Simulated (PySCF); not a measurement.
Identify the unknown among the candidates.

All candidates are C6H11NOSi.

| technique | computed result |
| --- | --- |
| NMR, other nuclei | isotropic shieldings of nuclei other than C and H, by class: 222 (1 N), 304 (1 O), 380 (1 Si) ppm [GIAO PBE0/pcSseg-1] |
| Rotational structure | rotational constants A, B, C: 2.735, 0.794, 0.698 GHz [GFN2-xTB] |
| 1H NMR | chemical shifts (computed TMS as zero) by class: 6.65 (1 H), 6.45 (1 H), 6.10 (1 H), 5.08 (1 H), 4.49 (1 H), 3.29 (1 H), 2.77 (3 H), 1.64 (1 H), 1.24 (1 H) ppm [GIAO PBE0/pcSseg-1] |
| Dipole | 1.94 D [PBE0/pcSseg-1] |
| 13C NMR | chemical shifts (computed TMS as zero) by class: 142.0 (1 C), 140.6 (1 C), 86.1 (1 C), 78.0 (1 C), 40.7 (1 C), 35.3 (1 C) ppm [GIAO PBE0/pcSseg-1] |

The electronic properties come from PySCF, for the isolated species, density fitting. Levels stand in brackets. The structure is a single GFN2-xTB conformer in the gas phase; no vibrational or solvent corrections. Each NMR value is the plain mean over a class of atoms that symmetry, rotation or inversion makes alike.

**Question.** Which candidate is it?
A. `CC(=O)N[C@@H]1C=CC[SiH2]1`
B. `C#CCN(C)[Si@@H](O)C=C`
C. `C#C[C@@H](C)N(C)C(=O)[SiH3]`

**Answer.** B. It is `C#CCN(C)[Si@@H](O)C=C`. Numbering: `[CH:1]#[C:2][CH2:3][N:4]([CH3:5])[Si@@H:6]([OH:7])[CH:8]=[CH2:9]`. Its formula, C6H11NOSi, gives 3 degrees of unsaturation: 0 rings and 3 π bonds in the structure found. 6 carbons fall into 6 classes; from least to most shielded: alkene CH carbon [C8] (142.0 ppm), terminal =CH2 carbon [C9] (140.6 ppm), alkyne carbon [C2] (86.1 ppm), terminal alkyne carbon [C1] (78.0 ppm), sp3 carbon bound to nitrogen [C3] (40.7 ppm), N-methyl carbon [C5] (35.3 ppm). Hydrogen classes from least to most shielded: 1 H on an alkene CH carbon, C8 (6.65 ppm), 1 H on a terminal =CH2 carbon, C9 (6.45 ppm), 1 H on a terminal =CH2 carbon, C9 (6.10 ppm), 1 H on an oxygen-bound silicon, Si6 (5.08 ppm), 1 H on an sp3 carbon bound to nitrogen, C3 (4.49 ppm), 1 H on an sp3 carbon bound to nitrogen, C3 (3.29 ppm), 3 H on an N-methyl carbon, C5 (2.77 ppm, a mean of values up to 0.9 ppm apart in this geometry), 1 H on a terminal alkyne carbon, C1 (1.64 ppm), 1 H on a silanol oxygen, O7 (1.24 ppm). The other shieldings belong to: 222 ppm, silicon-bound nitrogen [N4]; 304 ppm, silanol oxygen [O7]; 380 ppm, oxygen-bound silicon [Si6]. The optimised geometry has point group C1 and is an asymmetric top.

The others, at the same levels:
- `CC(=O)N[C@@H]1C=CC[SiH2]1` fails: its computed 13C shifts are 173.8 (1 C), 144.4 (1 C), 135.1 (1 C), 44.1 (1 C), 23.2 (1 C), 21.8 (1 C) ppm, 1H shifts are 6.38 (1 H), 5.92 (1 H), 5.35 (1 H), 5.15 (1 H), 4.51 (1 H), 3.45 (1 H), 1.96 (3 H), 1.17 (1 H), 1.12 (1 H) ppm and rotational constant A is 3.097 GHz (against 2.735 GHz).
- `C#C[C@@H](C)N(C)C(=O)[SiH3]` fails: its computed 13C shifts are 181.6 (1 C), 89.3 (1 C), 77.8 (1 C), 38.5 (1 C), 31.8 (1 C), 21.9 (1 C) ppm, 1H shifts are 6.14 (1 H), 4.28 (3 H), 3.17 (3 H), 1.63 (1 H), 1.28 (3 H) ppm and rotational constant A is 2.431 GHz (against 2.735 GHz).

Each candidate is one conformer, not necessarily the lowest. Dipoles, sizes and rotational constants follow the conformer. The torsions of the flexible species, by atom-mapped SMILES:
- `[CH:1]#[C:2][CH2:3][N:4]([CH3:5])[Si@@H:6]([OH:7])[CH:8]=[CH2:9]`: C2–C3–N4–C5 -66°, C3–N4–Si6–O7 43°, N4–Si6–C8–C9 -135°, H–O7–Si6–N4 68°
- `[CH:1]#[C:2][C@@H:3]([CH3:4])[N:5]([CH3:6])[C:7](=[O:8])[SiH3:9]`: C2–C3–N5–C6 -60°, C3–N5–C7–O8 -2°

The conformers of `CC(=O)N[C@@H]1C=CC[SiH2]1` aren't listed.

Run times: 3 timed runs behind this (PBE0/pcSseg-1 NMR shielding; inputs of 20 atoms) needed 52 s to 1.7 min of wall time each, on one thread of Arm Neoverse N1 or Arm Neoverse V1. The hosts were shared, so the times are rough.
